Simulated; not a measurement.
Isolated molecules relaxed with PBE0-D4/def2-TZVP; ΔE leaves out vibrations. CBS: MP2 limit from def2 TZ/QZ plus the TZ coupled-cluster correction, frozen cores. DFT in def2-TZVPP. B3LYP here is the variant with VWN-RPA as its local correlation; programs differ in this. For Ge outer-core shells are correlated without core-valence functions, which leaves a few kJ/mol of doubt a bond. Scalar relativity is left out up to krypton. Each species was taken in one conformer, which may not be the lowest.

Reaction (redistribution): `C[NH][GeH]([F])[F]` + `NC[SiH3]` → `[F][GeH2][F]` + `CN[SiH2]CN`

| level | ΔE (kJ/mol) | difference from CCSD(T)/CBS |
| --- | --- | --- |
| PBE-D4 | -20.3 | -2.7 |
| r2SCAN-D4 | -20.4 | -2.8 |
| PBE0-D4 | -20.7 | -3.1 |
| ωB97X-V | -19.6 | -2.0 |
| B2PLYP | -18.5 | -0.9 |
| r2SCAN | -19.4 | -1.8 |
| B3LYP | -19.1 | -1.5 |
| HF/def2-TZVPP | -16.0 | 1.6 |
| MP2/def2-TZVPP | -18.0 | -0.4 |
| SCS-MP2/def2-TZVPP | -17.2 | 0.4 |
| CCSD/def2-TZVPP | -16.3 | 1.3 |
| CCSD(T)/def2-TZVPP | -16.2 | 1.4 |
| HF/def2-QZVPP | -17.2 | 0.4 |
| HF/CBS(def2) | -17.4 | 0.2 |
| MP2/CBS(def2) | -19.4 | -1.8 |
| CCSD/CBS(def2) | -17.7 | -0.1 |
| CCSD(T)/CBS | -17.6 | 0 |

Largest T1 diagnostic among the species: 0.012.

The D4 term adds −3.5 kJ/mol with B3LYP and −2.2 kJ/mol with PBE0; it sums over pairs of atoms, weighted by their polarisabilities, and B3LYP, whose exchange is more repulsive, gets the larger term.

CCSD(T)/CBS has its own doubt, a few kJ/mol and more with outer-core shells, so smaller differences from it don't rank the levels.

Wall times of runs on species here (5 to 15 atoms): PBE-D4/def2-TZVPP single point (4 runs), 1.4 to 4 s each; r2SCAN-D4/def2-TZVPP single point (4 runs), 2.5 to 8 s each; PBE0-D4/def2-TZVP relaxation (4 runs), 9 to 57 s each; PBE0-D4/def2-TZVP vibrational analysis (3 runs), 23 to 87 s each. They ran on 2 to 4 threads of various Arm Neoverse and Intel Xeon processors (where recorded). Some hosts were shared, so the times are rough. The program was a development build.
